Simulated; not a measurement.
Method: B3LYP-D3(BJ)/def2-SVP. No frequencies were computed at this level.

Input:
```yaml
crystal:
  periodic: [false, false, false]
  atoms:
    - { symbol: C, position_ang: [3.592561, -0.947063, -0.301853] }
    - { symbol: O, position_ang: [3.024263, 0.174359, 0.32703] }
    - { symbol: C, position_ang: [1.668679, 0.30935, 0.307928] }
    - { symbol: C, position_ang: [1.17935, 1.464213, 0.96291] }
    - { symbol: C, position_ang: [-0.156988, 1.718133, 1.016438] }
    - { symbol: C, position_ang: [-1.088425, 0.83855, 0.421534] }
    - { symbol: C, position_ang: [-2.47678, 1.072255, 0.459172] }
    - { symbol: C, position_ang: [-3.349468, 0.198125, -0.128152] }
    - { symbol: C, position_ang: [-2.868501, -0.947773, -0.778457] }
    - { symbol: C, position_ang: [-1.525891, -1.201267, -0.831298] }
    - { symbol: C, position_ang: [-0.600498, -0.319653, -0.235595] }
    - { symbol: C, position_ang: [0.788597, -0.564076, -0.279545] }
    - { symbol: H, position_ang: [3.251344, -1.880746, 0.157456] }
    - { symbol: H, position_ang: [4.668475, -0.850664, -0.164764] }
    - { symbol: H, position_ang: [3.364306, -0.965417, -1.372703] }
    - { symbol: H, position_ang: [1.901599, 2.127289, 1.412863] }
    - { symbol: H, position_ang: [-0.523915, 2.601984, 1.51829] }
    - { symbol: H, position_ang: [-2.839782, 1.957539, 0.962203] }
    - { symbol: H, position_ang: [-4.41327, 0.382927, -0.095876] }
    - { symbol: H, position_ang: [-3.569372, -1.629629, -1.238088] }
    - { symbol: H, position_ang: [-1.154294, -2.084283, -1.33234] }
    - { symbol: H, position_ang: [1.128012, -1.454149, -0.787155] }
basis:
  gaussian: { orbitals: def2-svp }
hamiltonian:
  xc: b3lyp
  dispersion: d3bj
relax:
  max_steps: 150
```

Output:

```
Functional definition: B3LYP
2535 factors; integrals over basis functions are off by at most 3.4e-4 eV
mean field evaluation 1: about -13594.7746 eV, gradient 6.7e1 eV
mean field evaluation 2: about -13594.2347 eV, gradient 7.1e1 eV
mean field evaluation 4: about -13607.0387 eV, gradient 5.6e0 eV
mean field evaluation 8: about -13607.1974 eV, gradient 1.3e-1 eV
mean field evaluation 16: about -13607.1975 eV, gradient 1.1e-4 eV
mean field -13607.19748195 eV, -500.0552841719 hartree, gradient 2.8e-5 eV, S^2 0.000000; 0 other end points of the search recorded, 0 dependent functions left out
reference -13607.19779761 eV, -500.0552957723 hartree; 42, 42 occupied and 176, 176 virtual orbitals, 2535 factors
relax step   1: F+E_penalty+E_count = -13608.38293838 eV  Δ(F+E_penalty+E_count) = +0.000e0 eV  max|allowed force component| = 6.200e-1 eV/Å  Δτ_max = 0.0000 Å  (30 SCF iters, accepted)
these checks for a lower state are left out or cut short: starts, cluster_reference, orbital_swaps, neighbouring_geometries, increment
2535 factors; integrals over basis functions are off by at most 3.5e-4 eV
mean field -13607.26664214 eV, -500.0578257619 hartree, gradient 1.0e-5 eV, S^2 0.000000; 0 other end points of the search recorded, 0 dependent functions left out
reference -13607.26695947 eV, -500.0578374236 hartree; 42, 42 occupied and 176, 176 virtual orbitals, 2535 factors
relax step   2: F+E_penalty+E_count = -13608.44682094 eV  Δ(F+E_penalty+E_count) = -6.388e-2 eV  max|allowed force component| = 2.351e-1 eV/Å  Δτ_max = 0.0282 Å  (33 SCF iters, accepted)
these checks for a lower state are left out or cut short: starts, cluster_reference, orbital_swaps, neighbouring_geometries, increment
2535 factors; integrals over basis functions are off by at most 3.6e-4 eV
mean field evaluation 32: about -13607.2733 eV, gradient 1.0e-5 eV
mean field -13607.27328208 eV, -500.0580697753 hartree, gradient 1.0e-5 eV, S^2 0.000000; 0 other end points of the search recorded, 0 dependent functions left out
reference -13607.27359998 eV, -500.0580814581 hartree; 42, 42 occupied and 176, 176 virtual orbitals, 2535 factors
relax step   3: F+E_penalty+E_count = -13608.45150548 eV  Δ(F+E_penalty+E_count) = -4.685e-3 eV  max|allowed force component| = 4.797e-2 eV/Å  Δτ_max = 0.0100 Å  (34 SCF iters, accepted)
these checks for a lower state are left out or cut short: starts, cluster_reference, orbital_swaps, neighbouring_geometries, increment
2535 factors; integrals over basis functions are off by at most 3.6e-4 eV
mean field -13607.27340705 eV, -500.0580743678 hartree, gradient 8.6e-5 eV, S^2 0.000000; 0 other end points of the search recorded, 0 dependent functions left out
reference -13607.27372496 eV, -500.0580860508 hartree; 42, 42 occupied and 176, 176 virtual orbitals, 2535 factors
relax step   4: F+E_penalty+E_count = -13608.45155281 eV  Δ(F+E_penalty+E_count) = -4.733e-5 eV  max|allowed force component| = 1.761e-2 eV/Å  Δτ_max = 0.0017 Å  (22 SCF iters, accepted)
these checks for a lower state are left out or cut short: starts, cluster_reference, orbital_swaps, neighbouring_geometries, increment
2535 factors; integrals over basis functions are off by at most 3.6e-4 eV
mean field -13607.27344492 eV, -500.0580757597 hartree, gradient 5.5e-5 eV, S^2 0.000000; 0 other end points of the search recorded, 0 dependent functions left out
reference -13607.27376283 eV, -500.0580874424 hartree; 42, 42 occupied and 176, 176 virtual orbitals, 2535 factors
relax step   5: F+E_penalty+E_count = -13608.45156447 eV  Δ(F+E_penalty+E_count) = -1.166e-5 eV  max|allowed force component| = 1.411e-3 eV/Å  Δτ_max = 0.0011 Å  (22 SCF iters, accepted)
2535 factors; integrals over basis functions are off by at most 3.6e-4 eV
mean field -13607.27344492 eV, -500.0580757597 hartree, gradient 5.5e-5 eV, S^2 0.000000; 1 other end points of the search recorded, 0 dependent functions left out
reference -13607.27376283 eV, -500.0580874424 hartree; 42, 42 occupied and 176, 176 virtual orbitals, 2535 factors
Total energy: -13608.45188237 eV, -500.1013825373 hartree
Atom 0 at     3.605654    -0.946951    -0.300902 Å, force    -0.000418     0.000263     0.000111 eV/Å
Atom 1 at     3.034410     0.175807     0.328733 Å, force     0.001286    -0.000532    -0.000176 eV/Å
Atom 2 at     1.685852     0.315198     0.312784 Å, force    -0.001079     0.000458     0.000122 eV/Å
Atom 3 at     1.194316     1.478549     0.972660 Å, force     0.000706    -0.000602    -0.000285 eV/Å
Atom 4 at    -0.153673     1.730439     1.024071 Å, force    -0.000556     0.000037    -0.000014 eV/Å
Atom 5 at    -1.093980     0.843879     0.424321 Å, force     0.000099     0.000133     0.000098 eV/Å
Atom 6 at    -2.493518     1.079218     0.462036 Å, force     0.000253     0.000165     0.000123 eV/Å
Atom 7 at    -3.376395     0.199100    -0.129629 Å, force     0.000083    -0.000810    -0.000469 eV/Å
Atom 8 at    -2.888868    -0.957527    -0.785790 Å, force    -0.000784     0.000774     0.000379 eV/Å
Atom 9 at    -1.533885    -1.213072    -0.838880 Å, force     0.000916     0.000185     0.000203 eV/Å
Atom 10 at    -0.598490    -0.325930    -0.239138 Å, force     0.000156    -0.000568    -0.000347 eV/Å
Atom 11 at     0.803817    -0.569631    -0.281646 Å, force    -0.001411     0.000272     0.000082 eV/Å
Atom 12 at     3.259521    -1.891666     0.156072 Å, force     0.000059     0.000011    -0.000011 eV/Å
Atom 13 at     4.692629    -0.862955    -0.170517 Å, force    -0.000181     0.000079     0.000027 eV/Å
Atom 14 at     3.372824    -0.972130    -1.380845 Å, force     0.000048    -0.000004     0.000022 eV/Å
Atom 15 at     1.923146     2.150976     1.428704 Å, force    -0.000334     0.000065     0.000017 eV/Å
Atom 16 at    -0.523212     2.624986     1.532107 Å, force     0.000240    -0.000203    -0.000117 eV/Å
Atom 17 at    -2.861210     1.974499     0.970649 Å, force     0.000046    -0.000209    -0.000128 eV/Å
Atom 18 at    -4.451317     0.390670    -0.094187 Å, force     0.000265     0.000162     0.000112 eV/Å
Atom 19 at    -3.592942    -1.650831    -1.252505 Å, force     0.000445    -0.000075    -0.000006 eV/Å
Atom 20 at    -1.160611    -2.106741    -1.346114 Å, force    -0.000397     0.000134     0.000048 eV/Å
Atom 21 at     1.155932    -1.465883    -0.791986 Å, force     0.000557     0.000265     0.000208 eV/Å
Dipole moment:     0.146177    -0.187262    -0.101258 e Å
```

Cost: around 4 core-minutes (rough).
